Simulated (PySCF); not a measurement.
Al(H)2(Cl)(OH2) (AlClH4O), SMILES O.[AlH2][Cl] (of its parts, which are bonded in the computed structure), neutral, multiplicity 1. Geometry optimised at PBE-D3(BJ)/def2-TZVP.

The numbers are results of PBE-D3(BJ)/def2-TZVP in PySCF, not measurements.

Harmonic wavenumbers (cm⁻¹): 133, 187, 369, 383, 443, 469, 565, 611, 719, 759, 1574, 1858, 1899, 3565, 3707. Rotational constants (GHz): 10.87, 4.075, 3.133; symmetry number 1.

Q: Work out the zero-point energy and the ideal-gas rigid-rotor harmonic-oscillator thermochemistry at 298.15 K and 1 atm.

A: ZPE = ½ Σ hcν = ½ × 17241 cm⁻¹ = 24.65 kcal/mol. H − E(el) = 28.88 kcal/mol. Entropy in cal/(mol K): translation 39.14, rotation 25.25, vibration 10.31, total 74.70. G − E(el) = 6.61 kcal/mol. Cp = 21.19 cal/(mol K). Modes under 150 cm⁻¹ make the vibrational entropy uncertain.
